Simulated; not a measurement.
Reaction (atomization): `C#CN(C)[SiH3]` → 3 C• + 7 H• + N• + Si•

Calculated with an electronic-structure code (gas phase, PBE0-D4/def2-TZVP geometries, no zero-point term in ΔE). CCSD(T)/CBS is the MP2 limit (def2-TZVPP, def2-QZVPP) plus CCSD(T) − MP2 in def2-TZVPP, frozen cores. This one scheme is used for every species, atoms too. For atomizations the MP2-based limit and the directly extrapolated one differ by several kJ/mol either way, and by 10 to 25 for some Ge, Se and Sn compounds, so smaller differences from it don't rank the levels. Functionals use def2-TZVPP. HSE06 is defined as in plane-wave codes. Open shells (•) are unrestricted, without spin–orbit coupling. Spin–orbit coupling would lower the free atoms: a little for C, Si.

(1) What is ΔE at CCSD(T)/CBS? (Estimate.)

(2) What do these levels give: LDA (SPW92), B97M-V, HSE06-D4, CAM-B3LYP-D4, PBE-QIDH, PBE, revPBE, BLYP, r2SCAN, r2SCANh, SCS-MP2/def2-TZVPP, MP2/CBS(def2)? (Estimate.)

Largest T1 diagnostic among the species: 0.012.

Answers

(1) Computed: +4529.1 kJ/mol.

(2) The calculation gave: LDA (SPW92) 5183.8, B97M-V 4537.3, HSE06-D4 4553.1, CAM-B3LYP-D4 4566.7, PBE-QIDH 4506.4, PBE 4608.8, revPBE 4448.7, BLYP 4498.0, r2SCAN 4525.4, r2SCANh 4497.8, SCS-MP2/def2-TZVPP 4475.7, MP2/CBS(def2) 4599.9 kJ/mol.

From BLYP to BHLYP (50 % exact exchange), in def2-TZVPP and without D4, ΔE moves by −106.0 kJ/mol: exact exchange takes away binding that semilocal exchange gives to molecules. The D4 term adds +39.6 kJ/mol with B3LYP and +20.9 kJ/mol with PBE0; it sums over pairs of atoms, weighted by their polarisabilities, and B3LYP, whose exchange is more repulsive, gets the larger term. At CCSD(T), def2-SVP lies −239.2 kJ/mol from the extrapolated value and def2-TZVPP −122.1 kJ/mol: correlation converges slowly with the basis, and small sets miss more of it in the bonded molecule than in its fragments.

B3LYP here is the variant with VWN-RPA as its local correlation; programs differ in this.

Wall times of runs on species here (12 atoms): PBE0-D4/def2-TZVPP single point, 3.6 s; B3LYP-D4/def2-TZVPP single point, 5.5 s; CCSD(T)/def2-SVP single point, 6 s; MP2/def2-QZVPP single point, 18 s; PBE0-D4/def2-TZVP relaxation, 32 s; PBE0-D4/def2-TZVP vibrational analysis, 2.2 min. They ran on 4 threads of AMD EPYC 7R13. The hosts were shared, and the program was a development build.
